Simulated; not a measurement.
**Molecular dynamics of Al₂₇HCl**

Input:

```yaml
crystal:
  lattice:
    - [8.591347, 0.0, 0.0]
    - [4.295674, 7.440325, 0.0]
    - [0.0, 0.0, 17.676537]
  atoms:
    - { symbol: Al, position: [0.1111111, 0.1111111, 0.0565722] }
    - { symbol: Al, position: [0.4444444, 0.1111111, 0.0565722] }
    - { symbol: Al, position: [0.7777778, 0.1111111, 0.0565722] }
    - { symbol: Al, position: [0.1111111, 0.4444444, 0.0565722] }
    - { symbol: Al, position: [0.4444444, 0.4444444, 0.0565722] }
    - { symbol: Al, position: [0.7777778, 0.4444444, 0.0565722] }
    - { symbol: Al, position: [0.1111111, 0.7777778, 0.0565722] }
    - { symbol: Al, position: [0.4444444, 0.7777778, 0.0565722] }
    - { symbol: Al, position: [0.7777778, 0.7777778, 0.0565722] }
    - { symbol: Al, position: [-0.1111111, 0.2222222, 0.1888531] }
    - { symbol: Al, position: [0.2222222, 0.2222222, 0.1888531] }
    - { symbol: Al, position: [0.5555556, 0.2222222, 0.1888531] }
    - { symbol: Al, position: [-0.1111111, 0.5555556, 0.1888531] }
    - { symbol: Al, position: [0.2222222, 0.5555556, 0.1888531] }
    - { symbol: Al, position: [0.5555556, 0.5555556, 0.1888531] }
    - { symbol: Al, position: [-0.1111111, 0.8888889, 0.1888531] }
    - { symbol: Al, position: [0.2222222, 0.8888889, 0.1888531] }
    - { symbol: Al, position: [0.5555556, 0.8888889, 0.1888531] }
    - { symbol: Al, position: [0.0, 0.0, 0.321134] }
    - { symbol: Al, position: [0.3333333, 0.0, 0.321134] }
    - { symbol: Al, position: [0.6666667, 0.0, 0.321134] }
    - { symbol: Al, position: [0.0, 0.3333333, 0.321134] }
    - { symbol: Al, position: [0.3333333, 0.3333333, 0.321134] }
    - { symbol: Al, position: [0.6666667, 0.3333333, 0.321134] }
    - { symbol: Al, position: [0.0, 0.6666667, 0.321134] }
    - { symbol: Al, position: [0.3333333, 0.6666667, 0.321134] }
    - { symbol: Al, position: [0.6666667, 0.6666667, 0.321134] }
    - { symbol: Cl, position: [0.6814082, 0.1688337, 0.6285689] }
    - { symbol: H, position: [0.5388062, 0.1748834, 0.6540264] }
basis:
  ecutwfc: 420.0
kpoints:
  mp_grid: { grid: [2, 2, 1] }
hamiltonian:
  xc: pbe
  dispersion: d3bj
scf:
  occupations: { method: fermi_dirac, width: 0.15 }
  lower_state_search: "off"
md:
  timestep: 0.5
  n_steps: 500
  ensemble: nve
  initial_velocities: zero
  seed: 254066
  initial_site_velocities:
    - { site: 27, velocity: [0.004676, 0.0, -0.005573] }
    - { site: 28, velocity: [0.004676, 0.0, -0.005573] }
  constraints: [{ sites: [0, 1, 2, 3, 4, 5, 6, 7, 8] }]
```

Run as:

```bash
$ dft run input.yaml --threads 2 --pin off --max-ram 5120MiB --backend cpu --events-out ev --progress --plain --runs-dir out
```

It starts from an unrelaxed structure (largest force component 0.21 eV/Å).

Output, in part (step lines):

```
md step     0: t =     0.00 fs  T =    38.7 K  F+E_penalty+E_count = -15609.68563948 eV  E_kin = 0.099988 eV  conserved = -15609.58565134 eV  (9 SCF iters)
md step     1: t =     0.50 fs  T =    38.7 K  F+E_penalty+E_count = -15609.68576788 eV  E_kin = 0.100115 eV  conserved = -15609.58565252 eV  (5 SCF iters)
md step     2: t =     1.00 fs  T =    38.8 K  F+E_penalty+E_count = -15609.68600050 eV  E_kin = 0.100345 eV  conserved = -15609.58565568 eV  (5 SCF iters)
md step     3: t =     1.50 fs  T =    38.9 K  F+E_penalty+E_count = -15609.68628803 eV  E_kin = 0.100628 eV  conserved = -15609.58565982 eV  (5 SCF iters)
md step     4: t =     2.00 fs  T =    39.0 K  F+E_penalty+E_count = -15609.68656549 eV  E_kin = 0.100902 eV  conserved = -15609.58566371 eV  (5 SCF iters)
md step     5: t =     2.50 fs  T =    39.1 K  F+E_penalty+E_count = -15609.68677195 eV  E_kin = 0.101106 eV  conserved = -15609.58566616 eV  (3 SCF iters)
md step     6: t =     3.00 fs  T =    39.1 K  F+E_penalty+E_count = -15609.68686851 eV  E_kin = 0.101202 eV  conserved = -15609.58566652 eV  (2 SCF iters)
md step     7: t =     3.50 fs  T =    39.1 K  F+E_penalty+E_count = -15609.68684903 eV  E_kin = 0.101184 eV  conserved = -15609.58566474 eV  (2 SCF iters)
[... lines left out ...]
md step   500: t =   250.00 fs  T =    98.0 K  F+E_penalty+E_count = -15609.83909813 eV  E_kin = 0.253441 eV  conserved = -15609.58565727 eV  (6 SCF iters)
```

The steps, from the saved trajectory:

```csv
time (fs),T (K),potential energy less start (eV),conserved less start (meV/atom)
0,39,0.000,0.00
8,39,-0.002,0.00
16,40,-0.003,0.00
24,40,-0.004,0.00
32,41,-0.006,0.00
40,42,-0.007,0.00
48,42,-0.010,0.00
56,43,-0.011,0.00
64,44,-0.013,0.00
72,45,-0.016,0.00
80,45,-0.017,0.00
88,46,-0.020,0.00
96,47,-0.022,0.00
104,48,-0.023,0.00
112,49,-0.026,0.00
120,50,-0.028,0.00
128,51,-0.031,0.00
136,52,-0.034,0.00
144,53,-0.036,0.00
152,54,-0.040,0.00
160,55,-0.043,0.00
168,57,-0.047,0.00
176,59,-0.052,0.00
184,61,-0.057,0.00
192,63,-0.063,0.00
200,65,-0.069,0.00
208,68,-0.076,0.00
216,72,-0.085,0.00
224,75,-0.095,0.00
232,81,-0.109,0.00
240,87,-0.126,0.00
248,96,-0.147,0.00
```

The run went to its last step. The conserved energy stayed within 0.00056 meV per atom of its start (net change -0.00021 meV per atom), so the integration is sound. A run of 0.25 ps of so small a system gives no equilibrium averages. Limits of this set-up: coarse k mesh, slab without dipole correction, odd electron count without spin, a typed lattice constant that wasn't relaxed here.

Mean squared displacements from the first frame to the last: Al 0.00 Å², Cl 4.22 Å², H 12.24 Å².

Last frame:

```xyz
29
Lattice="8.5913 0.0000 0.0000 4.2957 7.4403 0.0000 0.0000 0.0000 17.6765" Properties=species:S:1:pos:R:3
Al 1.432 0.827 1.000
Al 4.296 0.827 1.000
Al 7.160 0.827 1.000
Al 2.864 3.307 1.000
Al 5.728 3.307 1.000
Al 8.591 3.307 1.000
Al 4.296 5.787 1.000
Al 7.160 5.787 1.000
Al 10.023 5.787 1.000
Al 0.000 1.653 3.329
Al 2.862 1.654 3.331
Al 5.729 1.654 3.332
Al 1.431 4.133 3.330
Al 4.295 4.134 3.330
Al 7.160 4.133 3.331
Al 2.865 6.614 3.329
Al 5.726 6.615 3.330
Al 8.591 6.613 3.331
Al -0.001 0.001 5.665
Al 2.862 0.000 5.660
Al 5.729 -0.001 5.657
Al 1.430 2.479 5.661
Al 4.296 2.480 5.660
Al 7.162 2.480 5.661
Al 2.865 4.961 5.659
Al 5.728 4.961 5.660
Al 8.591 4.959 5.660
Cl 7.738 1.258 9.414
H 6.899 1.281 8.409
```

Time of the run: 30 min on 2 threads of Intel(R) Xeon(R) 6975P-C (Granite Rapids), on a shared host, peak memory 1.8 GiB.
